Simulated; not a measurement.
Reactions of C2H7BrGaN, SMILES `C[N](C)[GaH][Br]`.

Gas-phase electronic energies from the program, PBE0-D4/def2-TZVP geometries. CBS: MP2 limit from def2 TZ/QZ plus the TZ coupled-cluster correction, frozen cores. This one scheme is used for every species. For Br, Ga, Ge outer-core shells are correlated without core-valence functions, which leaves a few kJ/mol of doubt a bond. Scalar relativity is left out up to krypton. Each species was taken in one conformer, which may not be the lowest.

Problem. Order these by ΔE at CCSD(T)/CBS, lowest first. (An estimate is asked.)
A. `C[N](C)[GaH][Br]` + `O[B](F)[AlH][F]` → `C[N](C)[Ga]([F])[Br]` + `O[BH][AlH][F]`
B. `C[N](C)[GaH][Br]` + H₂ → `C[N](C)[GaH2]` + HBr
C. `C[N](C)[GaH][Br]` + HCl → `[Cl][GaH][Br]` + `CNC`
D. `C[N](C)[GaH][Br]` + `C=[CH][GeH3]` → `C[N](C)[GaH2]` + `C=[C]([GeH3])Br`
E. `C[N](C)[GaH][Br]` + `BBr` → `C[N](C)[GaH][BH]Br` + HBr
F. `C[N](C)[GaH][Br]` + H₂O → `[OH][GaH][Br]` + `CNC`
G. `C[N](C)[GaH][Br]` + `CCO` → `[OH][GaH][Br]` + `CCN(C)C`
H. `C[N](C)[GaH][Br]` → `[GaH2][Br]` + `C=NC`

Solution. C (-59.6 kJ/mol), G (-43.2 kJ/mol), F (-5.7 kJ/mol), A (+83.3 kJ/mol), B (+121.3 kJ/mol), E (+149.0 kJ/mol), H (+171.1 kJ/mol), D (+184.6 kJ/mol).

Largest T1 diagnostic: 0.015, for `C[N](C)[GaH][BH]Br`.

Wall times of runs on species here: PBE0-D4/def2-TZVP vibrational analysis (18 runs), 0.15 s to 3.4 min each. They ran on 2 to 4 threads of various AMD EPYC and Arm Neoverse processors (where recorded), plus one NVIDIA H100 GPU for 3 of the runs. Some shared hosts and GPUs; development build.
